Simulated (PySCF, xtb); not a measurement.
Ligand exchange on a metal centre used in film growth or etching (Ti N(CH3)2-H). Gas-phase values, no solvent. One relaxed conformer stands for each flexible species; it need not be the lowest.

Quantity: redistribution energy (mixed species minus the weighted end members), in kcal/mol.

Level 1: TPSSh-D3(BJ)/def2-TZVP // TPSS-D3(BJ)/def2-SVP (PySCF)
Level 2: GFN2-xTB (xtb)

```csv
species,level 1,level 2
1 of 4 N(CH3)2 replaced by H: [Ti(N(CH3)2)3(H)],-8.85,-6.36
```
